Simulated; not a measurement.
Kinetic energies: the exact non-interacting value of the Kohn-Sham orbitals and orbital-free approximations, as 100 (|E| - |E exact|)/|E exact|, negative where the magnitude is too small. Species: Ba+ [Xe] 6s1; Br2+ [Ar] 3d10 4s2 4p3; Cr12+ [Ne] 3s2. Calculated with a radial shooting solver on a logarithmic mesh with Libxc functionals: non-relativistic Kohn-Sham, exchange-only LDA, spin-polarised, spherical densities, point nucleus. Every spin shell is full or empty, so the densities are truly spherical. Functionals are evaluated on that one density, not self-consistently.

functional           Ba+     Br2+    Cr12+
exact (hartree)  7874.58  2566.33  981.047
Thomas-Fermi       -5.16    -5.95    -6.89
TF + vW           +34.86   +40.84   +50.69
TF + vW/9          -0.71    -0.75    -0.49
TF + vW/5          +2.85    +3.41    +4.62
APBEK              +0.08    +0.08    +0.32
Thakkar            -0.65    -0.50    -0.07
LKT               +18.32   +22.01   +28.77
PG1               +14.35   +17.39   +23.24
DePristo-Kress     -0.15    -0.10    +0.12
Ernzerhof          -0.45    -0.41    +0.10

Cost: 3 timed runs behind this took 0.16 to 0.31 s of wall time each, on one thread (processor not recorded).
